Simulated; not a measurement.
Removal energies from the seaborgium ion Sg12+, [Hg] 5f12 6p2, by Delta-SCF beside the eigenvalue of the level emptied. Method: scalar-relativistic Kohn-Sham, BLYP, spin-polarised, spherical densities, finite nucleus; Fermi nuclear charge, rms radius of each element as measured or else 0.836 A^(1/3) + 0.57 fm; computed with a radial shooting solver on a logarithmic mesh with Libxc functionals. Open shells are filled with parallel spins first.

removed from,final configuration,Delta-SCF (eV),-eigenvalue (eV)
6p,[Hg] 5f12 6p1,227.16,218.17
5f,[Hg] 5f11 6p2,235.06,222.43
6s,[Xe] 4f14 5d10 5f12 6s1 6p2,285.58,275.40
5d,[Xe] 4f14 5d9 5f12 6s2 6p2,404.93,391.14

Run times: 5 timed runs behind this took 0.34 to 0.41 s of wall time each (median 0.37 s), on one thread (processor not recorded).
